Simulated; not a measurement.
Problem. All-electron calculation, scalar-relativistic Kohn-Sham, LDA (Slater exchange, Perdew-Wang correlation), spin-polarised, spherical densities, finite nucleus; open shells are filled with parallel spins first (spin-orbit coupling, left out, can overturn this in heavy ions); Fermi nuclear charge, rms radius of each element as measured or else 0.836 A^(1/3) + 0.57 fm. Program: a radial shooting solver on a logarithmic mesh with Libxc functionals. Response by self-consistent Sternheimer equations with the Hartree and adiabatic LDA kernel, the relativistic mass of each level held fixed and spin-orbit coupling left out. For heavy and open-shell atoms this level of theory can miss by tens of per cent. Estimate the static dipole polarisabilities of Pa2+ ([Rn] 5f2 6d1) and Bi+ ([Hg] 6p2) and the C6 coefficients of the three pairs.

Solution. alpha = 23.58 and 27.21 bohr^3; C6 = 172.5 (Pa2+-Pa2+), 206.4 (Pa2+-Bi+), 250.9 (Bi+-Bi+) hartree bohr^6.

Run times: of two timed runs behind this, the shorter needed 3.6 s of wall time and the longer 4 s, on one thread (processor not recorded).
